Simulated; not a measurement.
Gas-phase electronic energies from the program, PBE0-D4/def2-TZVP geometries. CCSD(T)/CBS adds triple-zeta CCSD(T) − MP2 to the extrapolated MP2 energy (def2 sets, frozen cores). DFT in def2-TZVPP. B3LYP here is the variant with VWN-RPA as its local correlation; programs differ in this. For Ge outer-core shells are correlated without core-valence functions, which leaves a few kJ/mol of doubt a bond. Scalar relativity is left out up to krypton. One conformer a species, not always the lowest.

Consider the formal exchange of groups at the Si–C bond: `C#C[SiH2]C=O` + `CC[O][GeH3]` → `C#C[SiH2][GeH3]` + `CCOC=O`.

`C#C[SiH2]C=O`:

Cartesian coordinates in Å:
```
C -1.832 -1.651 0.074
C -0.755 -1.109 0.021
Si 0.829 -0.216 -0.053
C 0.488 1.683 0.006
O 1.403 2.465 -0.013
H -2.780 -2.136 0.120
H 1.677 -0.571 1.109
H 1.532 -0.520 -1.322
H -0.562 2.055 0.057
```

`CC[O][GeH3]`:

```xyz
12

C    -0.740    1.491    1.021
C    -0.536    0.133    0.397
O     0.647    0.154   -0.373
Ge    1.121   -1.339   -1.215
H    -0.824    2.257    0.247
H    -1.651    1.504    1.624
H     0.106    1.746    1.663
H    -1.402   -0.124   -0.232
H    -0.472   -0.635    1.183
H     1.331   -2.458   -0.175
H     2.419   -0.986   -1.946
H     0.000   -1.743   -2.194
```

`C#C[SiH2][GeH3]`:

Cartesian coordinates in Å:
```
C 1.296 2.129 1.123
C 1.140 1.062 0.583
Si 0.834 -0.540 -0.231
Ge -1.513 -0.838 -0.489
H 1.441 3.071 1.600
H 1.508 -0.546 -1.554
H 1.407 -1.625 0.607
H -2.204 -0.819 0.883
H -2.099 0.289 -1.354
H -1.809 -2.185 -1.170
```

`CCOC=O`:

```xyz
11

C    -1.100    0.647   -0.496
C    -0.198    0.380    0.683
O     1.164    0.185    0.266
C     1.494   -1.043   -0.121
O     0.771   -1.996   -0.149
H    -2.112    0.862   -0.143
H    -1.146   -0.221   -1.154
H    -0.748    1.508   -1.067
H    -0.524   -0.501    1.239
H    -0.156    1.235    1.357
H     2.554   -1.056   -0.415
```

(1) Is it downhill or uphill in electronic energy at CCSD(T)/CBS, and by how much? (An estimate is asked.)

(2) What do these levels give: ωB97X-V, PBE0, B3LYP, SCS-MP2/def2-TZVPP, CCSD/def2-TZVPP, CCSD(T)/def2-TZVPP? (Estimate.)

Largest T1 diagnostic among the species: 0.015.

## Answers

(1) The calculation gave: Downhill: ΔE = -65.0 kJ/mol.

(2) The program gave: ωB97X-V -71.7, PBE0 -84.0, B3LYP -68.1, SCS-MP2/def2-TZVPP -56.1, CCSD/def2-TZVPP -63.0, CCSD(T)/def2-TZVPP -65.5 kJ/mol.

In def2-TZVPP, CCSD(T) changes the Hartree–Fock value by −9.0 kJ/mol (the triples alone add −2.5 kJ/mol) and MP2 changes it by −8.3 kJ/mol.

Wall times of runs on species here (9 to 12 atoms): PBE0-D4/def2-TZVPP single point (4 runs), 1.6 to 4.7 s each; wB97X-V/def2-TZVPP single point (4 runs), 4.8 to 12 s each; PBE0-D4/def2-TZVP relaxation (4 runs), 21 to 33 s each; CCSD(T)/def2-TZVPP single point (4 runs), 1.7 to 4.1 min each; PBE0-D4/def2-TZVP vibrational analysis (3 runs), 2 to 3.2 min each. They ran on 2 to 4 threads of various Arm Neoverse processors (where recorded). Some hosts were shared, so the times are rough. The program was a development build.
